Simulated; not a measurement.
A set of 12 reactions (substitution), with CCSD(T)/CBS values in kJ/mol:

| reaction | ΔE |
| --- | --- |
| `CC1=CC(C)=[O+][Ti-]([OH])([OH])([OH])[O]1` + `[OH][Sn][Cl]` → `CC1=CC(C)=[O+][Sn-]([Cl])[O]1` + `[OH][Ti]([OH])([OH])[OH]` | -46.1 |
| `CB[CH2][AlH2]` + HBr → `CBCBr` + `[AlH3]` | 80.0 |
| `[SiH3]/C=C/C[SiH3]` + `OC(O)=S` → `OC(=S)OC[SiH3]` + `C=C[SiH3]` | 74.2 |
| `C[O][GeH]([F])[O]C` + `OCS[SiH3]` → `COCS[SiH3]` + `C[O][GeH]([OH])[F]` | -25.2 |
| `CCOCC` + `FC([SiH3])S` → `CSC(F)[SiH3]` + `CCOC` | 10.1 |
| `BCBS` + `BO` → `BOCBS` + BH₃ | 117.1 |
| `C#CB(C)C` + `BS` → `BSC#C` + `CBC` | 139.8 |
| `BN(C)BC` + `[SH][GeH2][Cl]` → `C[S][GeH2][Cl]` + `BN(B)C` | 56.0 |
| `CCC(C)(C)O` + `NB(F)F` → `CNB(F)F` + `CC(C)(C)O` | 31.7 |
| `C=C(C)C=S` + `C=N` → `C=NC(=C)C` + `C=S` | 43.0 |
| `BN(C)CC` + `[OH][Al]([OH])[Br]` → `C[O][Al]([OH])[Br]` + `BN(C)C` | 62.3 |
| `CCCCC(C)C` + HCl → `CC(C)CCl` + `CCC` | 15.4 |

Program: an electronic-structure code. Geometries: PBE0-D4/def2-TZVP. ΔE: electronic, gas phase. CCSD(T)/CBS adds triple-zeta CCSD(T) − MP2 to the extrapolated MP2 energy (def2 sets, frozen cores). This one scheme is used for every species. Functionals use def2-TZVPP. B3LYP here is the variant with VWN-RPA as its local correlation; programs differ in this. def2 core potentials past Kr. For Br, Ge, Sn, Ti outer-core shells are correlated without core-valence functions, which leaves a few kJ/mol of doubt a bond. Scalar relativity is left out up to krypton. One conformer a species, not always the lowest. Close contacts that the SMILES don't draw, and that count in the energies: Br···B 2.47 Å in `CBCBr`.

(1) Give the mean, mean absolute and largest difference (level minus CCSD(T)/CBS, kJ/mol) for: PBE-D4, r2SCAN-D4, PBE0-D4, ωB97M-V, B2PLYP, PBE0, B3LYP, HF/def2-TZVPP, MP2/def2-TZVPP, SCS-MP2/def2-TZVPP, MP2/def2-QZVPP, SCS-MP2/def2-QZVPP, HF/CBS(def2), MP2/CBS(def2). (An estimate is asked.)

The largest T1 diagnostic in the set is 0.024, for `[OH][Ti]([OH])([OH])[OH]` (customary mark 0.02).

CCSD(T)/CBS is a level of theory with its own doubt, and the functionals carry their triple-zeta basis error, so these figures describe this set and don't rank the functionals.

Results:

(1) Computed: 
| level | mean | mean absolute | largest |
| --- | --- | --- | --- |
| PBE-D4 | -3.1 | 5.2 | -26.6 |
| r2SCAN-D4 | -1.0 | 4.5 | -16.4 |
| PBE0-D4 | -1.7 | 4.7 | -18.8 |
| ωB97M-V | -1.6 | 2.5 | -7.9 |
| B2PLYP | -2.3 | 3.1 | -8.3 |
| PBE0 | -2.1 | 5.4 | -18.5 |
| B3LYP | -3.4 | 5.9 | -13.9 |
| HF/def2-TZVPP | -2.0 | 12.8 | 59.7 |
| MP2/def2-TZVPP | -0.5 | 4.2 | -18.0 |
| SCS-MP2/def2-TZVPP | -2.3 | 2.4 | -4.9 |
| MP2/def2-QZVPP | -0.6 | 4.8 | -19.1 |
| SCS-MP2/def2-QZVPP | -2.3 | 2.4 | -6.7 |
| HF/CBS(def2) | -2.1 | 12.8 | 58.6 |
| MP2/CBS(def2) | -0.7 | 5.4 | -19.3 |

Wall times of runs on species here (2 to 23 atoms): PBE-D4/def2-TZVPP single point (48 runs), 0.25 to 12 s each on 2 to 5 threads, plus one NVIDIA H100 GPU for 6 of the runs; r2SCAN-D4/def2-TZVPP single point (48 runs), 0.6 to 15 s each on 2 to 5 threads, plus one NVIDIA H100 GPU for 6 of the runs; wB97M-V/def2-TZVPP single point (48 runs), 0.8 to 32 s each on 2 to 5 threads, plus one NVIDIA H100 GPU for 6 of the runs; CCSD(T)/def2-QZVPP single point (10 runs), 0.95 to 78 s each on 2 to 4 threads, plus one NVIDIA H100 GPU for one of the runs; MP2/def2-QZVPP single point (38 runs), 4.3 to 73 s each on 2 to 5 threads, plus one NVIDIA H100 GPU for 7 of the runs; PBE0-D4/def2-TZVP vibrational analysis (33 runs), 1.5 s to 17 min each on 2 to 4 threads. They ran on various AMD EPYC, Arm Neoverse and Intel Xeon processors (where recorded). Some hosts and some GPUs were shared, and the program was a development build.
